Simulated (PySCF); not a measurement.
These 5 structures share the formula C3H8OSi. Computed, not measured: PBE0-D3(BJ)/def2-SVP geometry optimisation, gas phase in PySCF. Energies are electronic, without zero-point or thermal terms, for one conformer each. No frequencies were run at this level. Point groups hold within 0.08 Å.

Question: Rank from lowest to highest electronic energy at this level (kcal/mol).
A. `[CH2:1]=[C:2]([CH3:3])[O:4][SiH3:5]` with C1–C2–O4–Si5 -2°
B. `[CH3:1]/[CH:2]=[CH:3]/[O:4][SiH3:5]` with C2–C3–O4–Si5 -2°
C. `[CH2:1]1[CH2:2][O:3][SiH2:4][CH2:5]1` with C5–C1–C2–O3 -40°, C1–C2–O3–Si4 25°, C2–O3–Si4–C5 -3°, O3–Si4–C5–C1 -19°
D. `[CH3:1][O:2][SiH:3]1[CH2:4][CH2:5]1` with C1–O2–Si3–C4 -143°
E. `[CH3:1][SiH2:2][C:3]([CH3:4])=[O:5]` with C1–Si2–C3–C4 168°

Answer: C (0.0), A (18.4), B (21.8), E (24.0), D (31.3).

As drawn, the highest has a three-membered ring, which the lowest lacks. Neighbours under 2.5 kcal/mol apart (C/C=C/O[SiH3] and C[SiH2]C(C)=O) can change places with a better method, another conformer or zero-point energy.

```tsv
SMILES	E (Eh)	E rel (kcal/mol)	dipole (D)	point group	A, B, C (MHz)
C1CO[SiH2]C1	-483.30591	0.0	1.86	C1	6028, 4480, 2859
C=C(C)O[SiH3]	-483.27652	18.4	0.10	Cs	8659, 2422, 1960
C/C=C/O[SiH3]	-483.27123	21.8	0.77	–	12134, 1816, 1626
C[SiH2]C(C)=O	-483.26769	24.0	1.78	C1	6922, 2538, 1957
CO[SiH]1CC1	-483.25599	31.3	1.15	C1	10171, 2364, 2261
```

Time and hardware: 5 timed runs behind this (PBE0-D3(BJ)/def2-SVP geometry optimisation; inputs of 13 atoms) took 22 to 48 s of wall time each (median 25 s), on one thread of Arm Neoverse V1 or Arm Neoverse V2 (where recorded). Some hosts were shared with other jobs.
